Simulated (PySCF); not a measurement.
The PySCF input:
```python
from pyscf import gto, scf, dft

mol = gto.M(
    atom='''
Se   -0.00000000   -0.00000000   -1.08303360
Se    0.00000000    0.00000000    1.08303360
''',
    basis='sto-3g',
    spin=2,
    verbose=4,
    symmetry=True,
)

mf = dft.UKS(mol)
mf.xc = 'pbe'
mf.kernel()
mf.analyze()
```

What does this run give for the dipole moment, total energy?


```yaml
dipole_moment: 0.00 D
total_energy: -4748.9139 Eh
```

These values belong to the state on which the SCF converged, which isn't shown to be the lowest.
